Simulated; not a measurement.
Gas-phase electronic energies from the program, PBE0-D4/def2-TZVP geometries. CBS: MP2 limit from def2 TZ/QZ plus the TZ coupled-cluster correction, frozen cores. DFT in def2-TZVPP. One conformer a species, not always the lowest.

Reaction (redistribution): `C=C(F)BS` + `CS[SiH2]O` → `CSBS` + `C=C(F)[SiH2]O`

Problem. Is it downhill or uphill in electronic energy at CCSD(T)/CBS, and by how much? (An estimate is asked.)

Solution. The program gave: Uphill: ΔE = +15.6 kJ/mol.

Problem. What do these levels give: PBE0-D4, ωB97M-V, B2PLYP, PBE, r2SCAN, PBE0, HF/def2-TZVPP, SCS-MP2/def2-TZVPP, CCSD(T)/def2-TZVPP, MP2/def2-QZVPP, SCS-MP2/def2-QZVPP, HF/CBS(def2)? (Best estimate.)

Solution. The program gave: PBE0-D4 16.5, ωB97M-V 16.2, B2PLYP 15.3, PBE 14.9, r2SCAN 15.6, PBE0 15.9, HF/def2-TZVPP 18.2, SCS-MP2/def2-TZVPP 14.2, CCSD(T)/def2-TZVPP 14.2, MP2/def2-QZVPP 15.3, SCS-MP2/def2-QZVPP 15.1, HF/CBS(def2) 18.4 kJ/mol.

Largest T1 diagnostic among the species: 0.014.

In def2-TZVPP, CCSD(T) changes the Hartree–Fock value by −4.0 kJ/mol (the triples alone add −0.4 kJ/mol) and MP2 changes it by −3.7 kJ/mol.

Wall-clock times of runs on species here (9 to 10 atoms): PBE0-D4/def2-TZVPP single point (4 runs), 3.3 to 5.5 s each on 2 to 4 threads; PBE0-D4/def2-TZVP vibrational analysis (3 runs), 2.9 to 3.9 min each on 2 threads. They ran on Arm Neoverse V1 or Intel Xeon Platinum 8259CL. The hosts were shared, so the times are rough. The program was a development build.
